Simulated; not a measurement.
The gradient vanishes at this geometry of H3S2Si2 (charge +1) (point group Cs).

```xyz
7

S      1.8177    -0.4695     0.6546
S     -1.7952    -0.8089     0.2733
Si    -0.1719     2.6163    -0.6975
Si    -0.0341     0.3050     0.0529
H      1.3497    -1.6885     1.0328
H     -1.1994    -1.9274     0.7653
H      0.0333     1.9732    -2.0815
```
Charge +1, spin multiplicity 1.

Question: Is this stationary point a minimum or a saddle point for PBE/def2-TZVP, restricted? Give the evidence from the Hessian.

Answer: First-order saddle, 124i cm⁻¹. Modes (cm⁻¹): 124i, 79, 120, 153, 249, 261, 302, 496, 593, 599, 654, 742, 1978, 2584, 2587. The lowest imaginary mode moves mainly H7, H6, H5. Stepping along it and relaxing lowers the energy by 0.23 kcal/mol: the bonds are kept (that point against this one: another conformation, H–Si–Si–S torsions 65/123° against 93°), and the point group is then C1 (minimum). Another start of this set ends 58.4 kcal/mol lower than the final point (bonds 3 H–Si, 4 S–Si; C2v).
